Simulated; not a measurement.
Ionisation ladder of bromine, from Br22+ to Br34+. Each ion is in the ground configuration listed by NIST, and IE = E(next ion) - E(this ion), with E = 0 for the bare nucleus. Calculated with a radial shooting solver on a logarithmic mesh with Libxc functionals: scalar-relativistic Kohn-Sham, PBE, spin-polarised, spherical densities, finite nucleus; open shells are filled with parallel spins first; Fermi nuclear charge, rms radius 4.1629 fm.

species  configuration  E (hartree)  IE, Delta-SCF (eV)  <r> HOMO (bohr)  IE, NIST (eV)       kind  error (eV)
Br22+     [Ne] 3s2 3p1  -2305.30172              964.20            0.455            963  semi-emp.        +1.2
Br23+         [Ne] 3s2  -2269.86818              1070.6            0.462           1071  semi-emp.        0.0
Br24+         [Ne] 3s1  -2230.52601              1122.7            0.458         1119.2  semi-emp.        +3.6
Br25+             [Ne]  -2189.26632              2746.4            0.162           2731  semi-emp.       +15.0
Br26+     [He] 2s2 2p5  -2088.33933              2882.1            0.160           2869  semi-emp.       +13.1
Br27+     [He] 2s2 2p4  -1982.42313              3016.9            0.158           3021  semi-emp.        -4.1
Br28+     [He] 2s2 2p3  -1871.55569              3202.2            0.155           3169  semi-emp.       +33.2
Br29+     [He] 2s2 2p2  -1753.87774              3346.8            0.153           3361  semi-emp.       -14.2
Br30+     [He] 2s2 2p1  -1630.88619              3490.0            0.151           3523  semi-emp.       -33.1
Br31+         [He] 2s2  -1502.63091              3735.0            0.175           3735  semi-emp.        0.0
Br32+         [He] 2s1  -1365.37200              3874.8            0.174         3869.0     theory        +5.8
Br33+             [He]  -1222.97568             16336.6           0.0424        16317.0     theory       +19.6
Br34+              1s1   -622.61633             16942.3           0.0419        16937.1     theory        +5.1

Reference values: NIST Atomic Spectra Database (exp. = measured, semi-emp. = semi-empirical, theory = theoretical value adopted there). Errors are taken from the NIST values before rounding. The ionisation energy per charge of the ion left behind rises most, in proportion, at Br33+ ([He]), from 117.42 to 480.49 eV. Against the entries that are not theoretical the mean signed error is +0.1 % and the largest +1.0 %. Open shells are spherical and high-spin; term and fine-structure splittings are not resolved.

Timing: 13 timed runs behind this took 0.03 to 0.12 s of wall time each (median 0.08 s), on one thread (processor not recorded).
